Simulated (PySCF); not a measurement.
Isomers of C6H11ClO2Si, mass 178.022 u with the commonest isotopes. Computed with PBE0/pcSseg-1 in PySCF (dipole) on a GFN2-xTB geometry, gas phase. One conformer each, none proved a minimum here; rigid rotors.

Question: Order these by dipole moment, smallest first.
A. `[CH3:1][C:2]([CH3:3])=[C:4]([CH:5]=[O:6])[O:7][CH2:8][SiH2:9][Cl:10]` with C2–C4–C5–O6 -6°, C2–C4–O7–C8 111°, C4–O7–C8–Si9 -176°, O7–C8–Si9–Cl10 67°
B. `[CH3:1][CH2:2][O:3][C:4](=[O:5])/[C:6]([Cl:7])=[CH:8]/[SiH2:9][CH3:10]` with C1–C2–O3–C4 -81°, C2–O3–C4–O5 -3°, O3–C4–C6–Cl7 2°, C6–C8–Si9–C10 -177°
C. `[CH3:1][C:2](=[O:3])[O:4][Si@@H:5]([Cl:6])[CH2:7][CH:8]1[CH2:9][CH2:10]1` with C1–C2–O4–Si5 179°, C2–O4–Si5–Cl6 -177°, O4–Si5–C7–C8 -50°, Si5–C7–C8–C9 155°
D. `[CH3:1][O:2]/[C:3]([CH3:4])=[C:5](/[CH:6]=[O:7])[CH2:8][SiH2:9][Cl:10]` with C1–O2–C3–C4 13°, C3–C5–C6–O7 -177°, C3–C5–C8–Si9 51°, C5–C8–Si9–Cl10 21°
E. `[CH3:1][C:2](=[O:3])[C@@H:4]1[CH2:5][C@@:6]1([Cl:7])[CH2:8][O:9][SiH3:10]` with C1–C2–C4–C5 179°, C5–C6–C8–O9 129°, C6–C8–O9–Si10 164°

Answer: B (0.53 D), C (1.01 D), A (1.70 D), E (4.10 D), D (5.71 D).

Question: Order these by rotational constant B, largest first.
A. `[CH3:1][C:2](=[O:3])[C@@H:4]1[CH2:5][C@@:6]1([Cl:7])[CH2:8][O:9][SiH3:10]` with C1–C2–C4–C5 179°, C5–C6–C8–O9 129°, C6–C8–O9–Si10 164°
B. `[CH3:1][CH2:2][O:3][C:4](=[O:5])/[C:6]([Cl:7])=[CH:8]/[SiH2:9][CH3:10]` with C1–C2–O3–C4 -81°, C2–O3–C4–O5 -3°, O3–C4–C6–Cl7 2°, C6–C8–Si9–C10 -177°
C. `[CH3:1][C:2](=[O:3])[O:4][Si@@H:5]([Cl:6])[CH2:7][CH:8]1[CH2:9][CH2:10]1` with C1–C2–O4–Si5 179°, C2–O4–Si5–Cl6 -177°, O4–Si5–C7–C8 -50°, Si5–C7–C8–C9 155°
D. `[CH3:1][O:2]/[C:3]([CH3:4])=[C:5](/[CH:6]=[O:7])[CH2:8][SiH2:9][Cl:10]` with C1–O2–C3–C4 13°, C3–C5–C6–O7 -177°, C3–C5–C8–Si9 51°, C5–C8–Si9–Cl10 21°
E. `[CH3:1][C:2]([CH3:3])=[C:4]([CH:5]=[O:6])[O:7][CH2:8][SiH2:9][Cl:10]` with C2–C4–C5–O6 -6°, C2–C4–O7–C8 111°, C4–O7–C8–Si9 -176°, O7–C8–Si9–Cl10 67°

Answer: C (909.9 MHz), D (876.9 MHz), A (584.4 MHz), E (479.1 MHz), B (442.6 MHz).

Question: Order these by radius of gyration √(Σ m r²/M), smallest first.
A. `[CH3:1][C:2](=[O:3])[O:4][Si@@H:5]([Cl:6])[CH2:7][CH:8]1[CH2:9][CH2:10]1` with C1–C2–O4–Si5 179°, C2–O4–Si5–Cl6 -177°, O4–Si5–C7–C8 -50°, Si5–C7–C8–C9 155°
B. `[CH3:1][CH2:2][O:3][C:4](=[O:5])/[C:6]([Cl:7])=[CH:8]/[SiH2:9][CH3:10]` with C1–C2–O3–C4 -81°, C2–O3–C4–O5 -3°, O3–C4–C6–Cl7 2°, C6–C8–Si9–C10 -177°
C. `[CH3:1][C:2](=[O:3])[C@@H:4]1[CH2:5][C@@:6]1([Cl:7])[CH2:8][O:9][SiH3:10]` with C1–C2–C4–C5 179°, C5–C6–C8–O9 129°, C6–C8–O9–Si10 164°
D. `[CH3:1][O:2]/[C:3]([CH3:4])=[C:5](/[CH:6]=[O:7])[CH2:8][SiH2:9][Cl:10]` with C1–O2–C3–C4 13°, C3–C5–C6–O7 -177°, C3–C5–C8–Si9 51°, C5–C8–Si9–Cl10 21°
E. `[CH3:1][C:2]([CH3:3])=[C:4]([CH:5]=[O:6])[O:7][CH2:8][SiH2:9][Cl:10]` with C2–C4–C5–O6 -6°, C2–C4–O7–C8 111°, C4–O7–C8–Si9 -176°, O7–C8–Si9–Cl10 67°

Answer: D (2.288 Å), A (2.378 Å), C (2.477 Å), E (2.725 Å), B (2.760 Å).

```tsv
SMILES	point group	Ia (u·Å²)	Ib (u·Å²)	Ic (u·Å²)	κ	μa (D)	μb (D)	μc (D)
CC(=O)O[Si@@H](Cl)CC1CC1	C1	547.47	555.41	910.39	0.93	0.40	0.34	0.86
CO/C(C)=C(/C=O)C[SiH2]Cl	C1	476.54	576.34	811.69	0.16	2.59	5.03	0.77
CCOC(=O)/C(Cl)=C/[SiH2]C	C1	247.24	1141.93	1323.44	-0.93	0.38	0.10	0.36
CC(C)=C(C=O)OC[SiH2]Cl	C1	285.40	1054.77	1302.93	-0.87	1.30	0.38	1.04
CC(=O)[C@@H]1C[C@@]1(Cl)CO[SiH3]	C1	344.64	864.73	975.50	-0.86	3.22	1.15	2.26
```

Run times: 5 timed runs behind this (PBE0/pcSseg-1 NMR shielding; inputs of 21 atoms) took 58 s to 2 min of wall time each (median 81 s), on one thread of various Arm Neoverse processors. The hosts were shared, so the times are rough.
